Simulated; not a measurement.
Results of a calculation; reference values are marked as such.
Valence configurations of Md I (all share [Rn]). Code: a radial shooting solver on a logarithmic mesh with Libxc functionals. Model: Dirac Kohn-Sham, BLYP, spin-unpolarised, spherical densities, finite nucleus; open shells are shared between the two j in proportion to 2j + 1; Fermi nuclear charge, rms radius 5.89 fm (estimated from 0.836 A^(1/3) + 0.57 fm). Energies are relative to 5f13 7s2; eigenvalues in eV.

| valence | E (eV) | e(5f5/2) | e(5f7/2) | e(6d3/2) | e(6d5/2) | e(7p1/2) |
|---|---|---|---|---|---|---|
| 5f13 7s2 | 0.000 | -6.233 | -4.094 | - | - | - |
| 5f13 7s1.5 7p0.5 | 1.654 | -7.229 | -5.089 | - | - | -1.685 |
| 5f13 7s1 7p1 | 3.423 | -8.135 | -5.993 | - | - | -2.089 |
| 5f12 6d1 7s2 | 6.581 | -11.189 | -8.939 | -1.819 | -1.205 | - |
| 5f13 7p2 | 7.275 | -9.786 | -7.641 | - | - | -2.791 |
| 5f12 7s2 7p1 | 7.340 | -13.769 | -11.514 | - | - | -2.546 |
| 5f13 6d2 | 7.370 | -6.615 | -4.477 | -1.078 | -0.728 | - |
| 5f11 7s2 7p2 | 21.363 | -21.627 | -19.256 | - | - | -3.747 |
| 5f9 6d2 7s2 7p2 | 56.993 | -31.631 | -29.047 | -9.393 | -7.926 | -4.134 |

NIST lists [Rn] 5f13 7s2 as the ground configuration; this level of theory agrees among the configurations tried. The energies are those of spherical spin-averaged densities, not of single terms. No valid solution was reached for [Rn] 5f14 7s1.

Cost: 10 timed runs behind this (1 unconverged or failed) lasted 0.28 to 1.3 s of wall time each (median 0.29 s), on one thread (processor not recorded).
